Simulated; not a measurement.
Cartesian coordinates (Å):
```xyz
6

F      2.5361     0.0369     0.2902
B      1.3966    -0.4581    -0.3530
Si    -0.4814     0.0063    -0.0408
H     -1.3659    -0.7826    -0.9739
H     -0.9641     1.4503    -0.2556
H     -1.1212    -0.2527     1.3331
```
Charge -1, spin multiplicity 3.

These are frozen-core CCSD(T)/aug-cc-pVTZ // B3LYP-D3(BJ)/def2-SVPD in values and carry that method's errors.

HF energy: -414.83042 Ha
MP2 correlation energy: -0.47914 Ha

Estimate the CCSD correlation energy, the (T) correction, the total energy and the T1 diagnostic.


```
Property                        Result
-----------------------  -------------
CCSD correlation energy    -0.51099 Ha
(T) correction             -0.01863 Ha
CCSD(T) total energy     -415.36004 Ha
T1 diagnostic                    0.019
```
